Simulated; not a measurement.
The numbers below are computed, except where a source is named.
Ac7+, configuration [Hg] 6p2 (the NIST ground configuration).

Level of theory: scalar-relativistic Kohn-Sham, PBE, spin-polarised, spherical densities, finite nucleus; open shells are filled with parallel spins first (spin-orbit coupling, left out, can overturn this in heavy ions); Fermi nuclear charge, rms radius 5.6697 fm (a radial shooting solver on a logarithmic mesh with Libxc functionals).

Energy parts (hartree):
part                       energy
total                 -25680.7736
kinetic                29779.7397
electron-nucleus      -64406.4836
Hartree                 9388.0447
exchange-correlation    -442.0744

Orbitals (lengths in bohr, moments of r in powers of bohr):
orbital  occ.  eigenvalue (hartree)      <r^2>   <1/r>
1s up       1             -3934.780  0.0002873   115.7
1s down     1             -3934.776  0.0002873   115.7
2s up       1             -728.8949   0.004311   27.25
2s down     1             -728.8933   0.004311   27.25
2p up       3             -612.9548   0.003791   23.16
2p down     3             -612.9522   0.003791   23.16
3s up       1             -183.9855    0.02761   10.07
3s down     1             -183.9834    0.02761   10.07
3p up       3             -151.4955    0.02926   8.909
3p down     3             -151.4931    0.02926   8.909
3d up       5             -121.7674    0.02431   8.297
3d down     5             -121.7651    0.02431   8.297
4s up       1             -47.91688     0.1287   4.381
4s down     1             -47.91342     0.1287   4.381
4p up       3             -37.28220     0.1491   3.885
4p down     3             -37.27854     0.1491   3.885
4d up       5             -26.05942     0.1638   3.508
4d down     5             -26.05536     0.1638   3.508
4f up       7             -13.98639     0.1685   3.156
4f down     7             -13.98206     0.1684   3.156
5s up       1             -12.54437     0.5683   1.946
5s down     1             -12.53474     0.5681   1.945
5p up       3              -9.32470     0.7217   1.684
5p down     3              -9.31450     0.7201   1.685
5d up       5              -5.80900      1.022   1.385
5d down     5              -5.79076      1.013   1.391
5f up       0              -2.67032      2.235  0.9190
5f down     0              -2.61664      2.181  0.9333
6s up       1              -4.18455      2.517  0.8726
6s down     1              -4.10871      2.500  0.8792
6p up       2              -3.30007      3.363  0.7453
6p down     0              -3.21586      3.373  0.7457
7s up       0              -2.04222      8.505  0.4741
7s down     0              -1.98863      8.561  0.4730

The highest occupied level is 6p up at -89.800 eV. For comparison, the ionisation energy in NIST's Atomic Spectra Database is 99 eV (theoretical). In exact Kohn-Sham theory the highest level is minus the ionisation energy, but local and semilocal functionals leave it too shallow, through self-interaction and a potential that decays too fast; potentials with the right tail come closer. Spin moment in Bohr magnetons: 2. The density falls to 0.001 e/bohr^3 at r = 3.08 bohr.

Timing: the run behind this took 0.25 s of wall time on one thread (processor not recorded).
